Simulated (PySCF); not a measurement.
PySCF 2.14 output of an unrestricted M06-L calculation on a single atom or ion in aug-cc-pVTZ-PP with one added diffuse shell each of d, f type with ECP60MDF (6s5p5d3f, 67 functions), with scalar relativity through the core potential:

```
SCF conv_tol = 1e-09
number electrons alpha = 13  beta = 11
    Y. Zhao and D. G. Truhlar.,  J. Chem. Phys. 125, 194101 (2006)
    Y. Zhao and D. G. Truhlar.,  J. Chem. Phys. 125, 194101 (2006)
    Y. Zhao and D. G. Truhlar.,  Theor. Chem. Acc. 120, 215 (2008)
cycle= 1 E= -287.670521847812  delta_E= -0.00555  |g|= 0.0267  |ddm|= 0.43
cycle= 2 E= -287.67068130087  delta_E= -0.000159  |g|= 0.0151  |ddm|= 0.0743
cycle= 3 E= -287.670734779958  delta_E= -5.35e-05  |g|= 0.000765  |ddm|= 0.0279
cycle= 4 E= -287.670735074557  delta_E= -2.95e-07  |g|= 0.000116  |ddm|= 0.00229
cycle= 5 E= -287.670735084064  delta_E= -9.51e-09  |g|= 9.21e-06  |ddm|= 0.000401
cycle= 6 E= -287.670735084093  delta_E= -2.88e-11  |g|= 6.58e-07  |ddm|= 4.85e-05
converged SCF energy = -287.670735084093  <S^2> = 2.0016502  2S+1 = 3.0011
```

The run itself started from symmetry-adapted Hartree-Fock orbitals and held the occupation by maximum overlap, on a logarithmic radial grid, so the iterations belong to that start.

Task: Which element, charge and spin multiplicity is this?

Result: Rn²⁺ (radon, charge +2), multiplicity 3; the state was [Xe] 4f14 5d10 6s2 6p4, high-spin 3P determinant.

Energies and moments cover only the electrons outside the core potential. Spin-orbit coupling is strong in this species (close to jj coupling), so the high-spin LS determinant is a model state, not a physical level.
